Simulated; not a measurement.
Species: Rf0.75+. Configuration: [Hg] 5f14 6p(up 3, down 2.25) 6d2 7s2 (fractional occupations, a model configuration).

All-electron calculation, scalar-relativistic Kohn-Sham, PBE, spin-polarised, spherical densities, finite nucleus; open shells are filled with parallel spins first (spin-orbit coupling, left out, can overturn this in heavy ions); Fermi nuclear charge, rms radius 5.95 fm (estimated from 0.836 A^(1/3) + 0.57 fm). Program: a radial shooting solver on a logarithmic mesh with Libxc functionals.

Energy parts (hartree):
| part | energy |
|---|---|
| total | -38459.9026 |
| kinetic | 48101.4446 |
| electron-nucleus | -99970.3140 |
| Hartree | 14001.2841 |
| exchange-correlation | -592.3172 |

Orbitals (lengths in bohr, moments of r in powers of bohr; r(90%) holds 90 % of the orbital's charge):
1s up: occ. 1; eigenvalue (hartree) -5793.675; r(90%) 0.0211
1s down: occ. 1; eigenvalue (hartree) -5793.674; r(90%) 0.0211
2s up: occ. 1; eigenvalue (hartree) -1138.771; r(90%) 0.0742
2s down: occ. 1; eigenvalue (hartree) -1138.769; r(90%) 0.0742
2p up: occ. 3; eigenvalue (hartree) -897.4356; r(90%) 0.0752
2p down: occ. 3; eigenvalue (hartree) -897.4332; r(90%) 0.0752
3s up: occ. 1; eigenvalue (hartree) -298.6394; r(90%) 0.180
3s down: occ. 1; eigenvalue (hartree) -298.6385; r(90%) 0.180
3p up: occ. 3; eigenvalue (hartree) -233.4174; r(90%) 0.194
3p down: occ. 3; eigenvalue (hartree) -233.4164; r(90%) 0.194
3d up: occ. 5; eigenvalue (hartree) -187.3352; r(90%) 0.183
3d down: occ. 5; eigenvalue (hartree) -187.3337; r(90%) 0.183
4s up: occ. 1; eigenvalue (hartree) -81.60118; r(90%) 0.374
4s down: occ. 1; eigenvalue (hartree) -81.59899; r(90%) 0.374
4p up: occ. 3; eigenvalue (hartree) -60.41525; r(90%) 0.414
4p down: occ. 3; eigenvalue (hartree) -60.41307; r(90%) 0.414
4d up: occ. 5; eigenvalue (hartree) -42.84947; r(90%) 0.437
4d down: occ. 5; eigenvalue (hartree) -42.84702; r(90%) 0.437
4f up: occ. 7; eigenvalue (hartree) -25.55209; r(90%) 0.436
4f down: occ. 7; eigenvalue (hartree) -25.54984; r(90%) 0.436
5s up: occ. 1; eigenvalue (hartree) -19.54938; r(90%) 0.739
5s down: occ. 1; eigenvalue (hartree) -19.54448; r(90%) 0.739
5p up: occ. 3; eigenvalue (hartree) -12.67238; r(90%) 0.851
5p down: occ. 3; eigenvalue (hartree) -12.66839; r(90%) 0.851
5d up: occ. 5; eigenvalue (hartree) -6.53707; r(90%) 0.997
5d down: occ. 5; eigenvalue (hartree) -6.53216; r(90%) 0.996
5f up: occ. 7; eigenvalue (hartree) -0.95193; r(90%) 1.47
5f down: occ. 7; eigenvalue (hartree) -0.93445; r(90%) 1.45
6s up: occ. 1; eigenvalue (hartree) -3.14670; r(90%) 1.62
6s down: occ. 1; eigenvalue (hartree) -3.11465; r(90%) 1.61
6p up: occ. 3; eigenvalue (hartree) -1.53115; r(90%) 2.09
6p down: occ. 2.25; eigenvalue (hartree) -1.48074; r(90%) 2.08
6d up: occ. 2; eigenvalue (hartree) -0.32382; r(90%) 3.69
6d down: occ. 0; eigenvalue (hartree) -0.27074; r(90%) 3.89
7s up: occ. 1; eigenvalue (hartree) -0.42595; r(90%) 4.33
7s down: occ. 1; eigenvalue (hartree) -0.38441; r(90%) 4.48

The highest occupied level is 6d up at -8.812 eV. The spin density at the nucleus is -12.18 e/bohr^3 (1s -3.34, 2s -0.48, 3s 2.38, 4s 1.34, 5s 3.41, 6s -66.45, 7s 50.95). Summed over all electrons, <r^2> = 75.78 bohr^2, which gives a Langevin (diamagnetic) susceptibility term of -60 x 10^-6 cm^3/mol.

Timing: the calculation behind this took 0.36 s (wall time) on one thread (processor not recorded).
